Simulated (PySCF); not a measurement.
Predicted microwave data (PySCF 2.14.0, PBE0-D3(BJ)/def2-SVP geometry optimisation, gas phase) for one isomer of C3H7BrOSi:

* Rotational constants: A = 4579, B = 1005, C = 936.2 MHz
* Dipole components: |μa| = 2.26 D, |μb| = 1.54 D, |μc| = 0.31 D
* Inertial defect: -73.55 u·Å²
* κ: -0.96

Question: Which structure is it? (One computed conformer of each.)
A. `[CH2:1]=[C:2]([Br:3])[CH2:4][SiH2:5][OH:6]` with C1–C2–C4–Si5 109°, C2–C4–Si5–O6 71°, C4–Si5–O6–H -46°
B. `[Br:1][SiH2:2][O:3][CH:4]1[CH2:5][CH2:6]1` with Br1–Si2–O3–C4 -174°, Si2–O3–C4–C5 148°
C. `[Br:1][Si@H:2]1[CH2:3][CH2:4][CH2:5][O:6]1` with Br1–Si2–C3–C4 131°, Si2–C3–C4–C5 -32°, C3–C4–C5–O6 43°, C4–C5–O6–Si2 -32°

Answer: C. It is Br[Si@H]1CCCO1, a near-prolate asymmetric top, point group C1. The candidates at the same level (rigid rotor, commonest isotopes):

```json
{"SMILES": "C=C(Br)C[SiH2]O", "A (MHz)": "2650", "B (MHz)": "1244", "C (MHz)": "906.3", "μa (D)": "0.76", "μb (D)": "1.76", "μc (D)": "0.16", "Δ (u·Å²)": "-39.40", "point group": "C1", "rotor": "asymmetric top"}
{"SMILES": "Br[Si@H]1CCCO1", "A (MHz)": "4579", "B (MHz)": "1005", "C (MHz)": "936.2", "μa (D)": "2.26", "μb (D)": "1.54", "μc (D)": "0.31", "Δ (u·Å²)": "-73.55", "point group": "C1", "rotor": "near-prolate asymmetric top"}
{"SMILES": "Br[SiH2]OC1CC1", "A (MHz)": "6781", "B (MHz)": "678.8", "C (MHz)": "653.8", "μa (D)": "2.02", "μb (D)": "1.24", "μc (D)": "0.06", "Δ (u·Å²)": "-46.05", "point group": "C1", "rotor": "near-prolate asymmetric top"}
```

`Br[SiH2]OC1CC1` has A 48 % too high; `C=C(Br)C[SiH2]O` has A 42 % too low. No structure here is proved a minimum.

Run times: 3 timed runs behind this (PBE0-D3(BJ)/def2-SVP geometry optimisation; inputs of 13 atoms) needed 75 to 90 s of wall time each, on one thread of Arm Neoverse V1 or Arm Neoverse V2 (where recorded). Some hosts were shared with other jobs, which can slow a run.
